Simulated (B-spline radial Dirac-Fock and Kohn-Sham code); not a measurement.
The computed values come from a radial finite-basis atomic code: independent-particle rates on relativistic LDA orbitals of the hole state (multipoles up to L = 3, Coulomb Auger matrix elements, transition energies from Dirac-Fock). Free neutral atoms.

Task: Order these holes by natural width, smallest first.
A. Rn L2 (2p1/2)
B. Br L2 (2p1/2)
C. Nb M4 (3d3/2)
D. Ho M4 (3d3/2)
E. Sn M5 (3d5/2)

Result: C (0.120 eV), E (0.500 eV), B (1.15 eV), D (1.95 eV), A (6.85 eV).
